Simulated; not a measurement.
Gas-phase electronic energies from the program, PBE0-D4/def2-TZVP geometries. CCSD(T)/CBS is the MP2 limit (def2-TZVPP, def2-QZVPP) plus CCSD(T) − MP2 in def2-TZVPP, frozen cores. For Ga outer-core shells are correlated without core-valence functions, which leaves a few kJ/mol of doubt a bond. Scalar relativity is left out up to krypton. One conformer a species, not always the lowest. Close contacts that the SMILES don't draw, and that count in the energies: Ga···S 2.62 Å in `S[CH2][GaH2]`; Ga···S 2.58 Å in `[SiH3][CH](S)[GaH2]`.

Consider the formal exchange of groups at the Si–N bond: `BO/C=N\[SiH3]` + `S[CH2][GaH2]` → `[SiH3][CH](S)[GaH2]` + `BOC=N`.

```tsv
species	CCSD(T)/CBS(def2) energy (Eh)
`BO/C=N\[SiH3]`	-485.42923
`S[CH2][GaH2]`	-2362.75499
`[SiH3][CH](S)[GaH2]`	-2653.03902
`BOC=N`	-195.13196
```

Work out ΔE.

ΔE = (-2653.03902) + (-195.13196) − (-485.42923) − (-2362.75499) = 0.01324 Eh = +34.8 kJ/mol.

Largest T1 diagnostic among the species: 0.015.

In def2-TZVPP, CCSD(T) changes the Hartree–Fock value by −16.0 kJ/mol (the triples alone add −1.7 kJ/mol) and MP2 changes it by −15.1 kJ/mol. Leaving LDA and LC-ωPBE aside and taking each functional with its dispersion term where it has one, the values, not all of them listed here, spread over 10.7 kJ/mol, from revPBE-D4 to B2PLYP. LDA lies −4.6 kJ/mol from PBE without D4. The D4 term adds −6.4 kJ/mol with B3LYP and −3.3 kJ/mol with PBE0; it sums over pairs of atoms, weighted by their polarisabilities, and B3LYP, whose exchange is more repulsive, gets the larger term.

B3LYP here is the variant with VWN-RPA as its local correlation; programs differ in this.

Wall-clock times of runs on species here (8 to 11 atoms): revPBE-D4/def2-TZVPP single point (4 runs), 1.4 to 2.2 s each; LC-wPBE/def2-TZVPP single point (4 runs), 2 to 2.7 s each; PBE0-D4/def2-TZVP relaxation (4 runs), 19 to 24 s each; PBE0-D4/def2-TZVP vibrational analysis (4 runs), 77 s to 1.9 min each. They ran on 2 to 4 threads of various Arm Neoverse and Intel Xeon processors. The hosts were shared, so the times are rough. The program was a development build.
